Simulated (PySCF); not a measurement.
Compound: Cu(CO)F, CCuFO (singlet state).
Cartesian coordinates in Å at the PBE0-D3(BJ)/def2-SVP level; atoms count from 1:
```
atom  x, y, z in Å
Cu1   -0.0109    0.0066   -0.7401
C2     0.0054   -0.0029    1.0447
O3     0.0221   -0.0123    2.1754
F4    -0.0166    0.0086   -2.4800
```

Computed at PBE0/pcSseg-1 (pcSseg-2 on Cu) (PySCF, non-relativistic), with Q(63Cu) = −0.22 b, Q(17O) = −0.0256 b: Cu1, 63Cu (I = 3/2): χzz = 49.19 MHz, η = 0.000; O3, 17O (I = 5/2): χzz = 2.954 MHz, η = 0.000.

**Question.** Find the zero-field quadrupole resonance frequencies of 63Cu at Cu1.

**Answer.** From ν = (|χ|/2)√(1 + η²/3): ν = 24.59 MHz (copper bonded to C and F).

**Question.** Find the zero-field quadrupole resonance frequencies of 17O at O3.

**Answer.** From the eigenvalues of H = χ/[4I(2I − 1)] × [3Iz² − I(I + 1) + η(Ix² − Iy²)], steps between neighbouring levels, labelled as for η = 0: ±1/2↔±3/2 0.443 MHz, ±3/2↔±5/2 0.886 MHz (oxygen bonded to C).

In a crystal, neighbours and librations shift these lines. Geometry: PBE0-D3(BJ)/def2-SVP; no solvent, vibrations or thermal averaging. The small basis limits the accuracy of the gradients. Field gradients at transition-metal nuclei can change strongly with the functional.

The run behind these numbers computed NMR shieldings as well. Time: 9.5 s of wall time. Hardware: one thread, Arm Neoverse V1, shared host.
